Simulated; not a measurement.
The numbers below are computed, except where a source is named.
All-electron atom: Ac3+ in [Xe] 4f14 5d10 6s1 6p6 6d1 (not the ground configuration). Code: a radial shooting solver on a logarithmic mesh with Libxc functionals. Model: scalar-relativistic Kohn-Sham, SCAN, spin-polarised, spherical densities, finite nucleus; open shells are filled with parallel spins first (spin-orbit coupling, left out, can overturn this in heavy ions); meta-GGA in the generalised Kohn-Sham scheme; Fermi nuclear charge, rms radius 5.6697 fm.

X-ray form factor f0, the Fourier transform of the density (f0(0) = 86):

sin(theta)/lambda (1/angstrom)  f0 (electrons)
0.05                                    84.994
0.1                                     82.256
0.15                                    78.448
0.2                                     74.248
0.25                                    70.122
0.3                                     66.283
0.4                                     59.543
0.5                                     53.727
0.6                                     48.578
0.8                                     40.147
1                                       33.837
1.25                                    27.749
1.5                                     22.949
2                                       16.774

Run time: the run behind this took 0.47 s of wall time on one thread (processor not recorded).
